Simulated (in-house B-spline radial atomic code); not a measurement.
The outermost shell (largest non-relativistic mean radius) with and without relativity; Dirac values are averaged over j. Computed with a B-spline radial code for spherical atoms: non-relativistic Hartree-Fock and Dirac-Hartree-Fock, averages of the configuration (point nuclei without relativity, finite nuclei with it).

```csv
ion,configuration,outermost shell,radius non-relativistic (bohr),radius Dirac (bohr),radius change (%),level non-relativistic (eV),level Dirac (eV),spin-orbit splitting (eV)
Ca2+,[Ne] 3s2 3p6,3p,1.2643,1.2629,-0.11429,-51.071,-51.076,0.42198
Sc2+,[Ar] 3d1,3d,1.5436,1.552,0.54778,-24.612,-24.453,0.02478
Cu2+,[Ar] 3d9,3d,0.90013,0.90423,0.45498,-40.046,-39.73,0.34743
Te2+,[Kr] 4d10 5s2 5p2,?,?,?,?,?,?,?
I2+,[Kr] 4d10 5s2 5p3,5p,2.2511,2.2259,-1.1199,-28.759,-28.928,1.3082
Yb2+,[Xe] 4f14,?,?,?,?,?,?,?
Cf2+,[Rn] 5f10,6p,1.7737,1.6361,-7.7598,-40.564,-45.819,14.44
```

Fill in the row of Te2+.

outermost shell: 5p; radius non-relativistic (bohr): 2.3927; radius Dirac (bohr): 2.3664; radius change (%): -1.0992; level non-relativistic (eV): -26.419; level Dirac (eV): -26.567; spin-orbit splitting (eV): 1.0462.

Fill in the row of Yb2+.

outermost shell: 5p; radius non-relativistic (bohr): 1.516; radius Dirac (bohr): 1.4554; radius change (%): -3.9927; level non-relativistic (eV): -46.148; level Dirac (eV): -48.524; spin-orbit splitting (eV): 6.4707.

Which member changes most?

Californium (Cf2+): its 6p shell contracts by 7.8 %.

Timing: 14 timed runs behind this needed 0.05 to 3.3 s of wall time each (median 0.48 s), on one thread (processor not recorded).
